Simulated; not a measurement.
A barrier at the coupled-cluster level

Start structure (Si4H12ClOF, closed shell), relaxed at PBE0-D4/def2-TZVP:

Si1  (-0.455, 0.463, 1.071)
Si2  (1.846, 0.888, 1.112)
Si3  (-1.673, 1.969, -0.248)
Si4  (-0.908, -1.781, 0.573)
Cl5  (-1.056, 0.736, 3.062)
H6  (0.934, -0.463, -1.982)
O7  (0.127, 0.011, -1.744)
H8  (1.449, -2.380, -0.973)
F9  (1.984, -2.109, -1.689)
H10  (2.478, -0.020, 2.107)
H11  (2.477, 0.662, -0.214)
H12  (2.072, 2.296, 1.530)
H13  (-2.451, 1.243, -1.289)
H14  (-0.760, 2.934, -0.912)
H15  (-2.627, 2.716, 0.614)
H16  (0.364, -2.511, 0.244)
H17  (-1.824, -1.965, -0.582)
H18  (-1.463, -2.498, 1.751)
H19  (-0.513, -0.190, -2.431)
(Å)

The step: Si₄H₉Cl ([SiH3][Si]([SiH3])([SiH3])[Cl]) + H₂O + HF → Si₃H₇Cl ([SiH3][SiH]([SiH3])[Cl]) + SiH₃F ([F][SiH3]) + H₂O; bonds formed: Si1–H8, Si2–F9; bonds broken: Si1–Si2, H8–F9. Computed with an electronic-structure code (basis: def2-TZVPP and def2-QZVPP); correlated methods freeze the cores. Extrapolation: Hartree–Fock as exp(−7.88 √X), correlation as X^−2.97. Energies below are by CCSD(T) at an estimated basis limit (MP2 extrapolated from triple and quadruple zeta, plus CCSD(T) − MP2 in triple zeta).

Q: What are the electronic barrier and the energy of the step, from the start structure to the end structure? (An estimate is asked for; the value comes from the calculation.)

A: Computed: Barrier 165.5 kJ/mol; step energy -113.3 kJ/mol (downhill); reverse barrier, their difference, 278.8 kJ/mol. Barrier and step energy count from the start structure, the reverse barrier from the end structure.

The saddle point: One imaginary mode of 1065i cm⁻¹.
```tsv
pair	start (Å)	saddle (Å)	end (Å)
Si1–H8	3.99	1.76	1.49
Si2–F9	4.10	2.09	1.62
Si1–Si2	2.34	2.58	4.22
H8–F9	0.93	1.27	2.95
```

Zero-point energy (harmonic, PBE0-D4): ZPE is 298.3 kJ/mol at the start and 290.7 kJ/mol at the saddle, so the barrier goes from 165.5 to 157.9 kJ/mol.

T1 diagnostic: at most 0.014.

Labels in which every atom is bracketed show which atoms are joined, not bond orders.

For scale, one of the runs: CCSD(T)/def2-TZVPP, 440 basis functions, launched by `dft run in.yaml --threads 5 --pin off --events-out ev --progress --plain --max-ram 66560MiB --backend cuda --devices 0, --max-vram 37GiB`. The run took 29 s on 5 CPU threads of an AMD EPYC 7R13 and a share of one NVIDIA H100 (shared host), with 1 GiB of host memory at its peak.
